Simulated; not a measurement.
Cd3+, 45 electrons, occupied as [Kr] 4d9. Method: scalar-relativistic Kohn-Sham, r2SCAN, spin-polarised, spherical densities, finite nucleus; open shells are filled with parallel spins first (spin-orbit coupling, left out, can overturn this in heavy ions); meta-GGA in the generalised Kohn-Sham scheme; Fermi nuclear charge, rms radius 4.6087 fm; computed with a radial shooting solver on a logarithmic mesh with Libxc functionals.

X-ray form factor f0, the Fourier transform of the density (f0(0) = 45):

| sin(theta)/lambda (1/angstrom) | f0 (electrons) |
|---|---|
| 0.05 | 44.532 |
| 0.1 | 43.195 |
| 0.15 | 41.169 |
| 0.2 | 38.697 |
| 0.25 | 36.025 |
| 0.3 | 33.358 |
| 0.4 | 28.565 |
| 0.5 | 24.823 |
| 0.6 | 22.064 |
| 0.8 | 18.381 |
| 1 | 15.675 |
| 1.25 | 12.657 |
| 1.5 | 10.086 |
| 2 | 6.856 |

Cost: the run behind this needed 0.25 s (wall time) on one thread (processor not recorded).
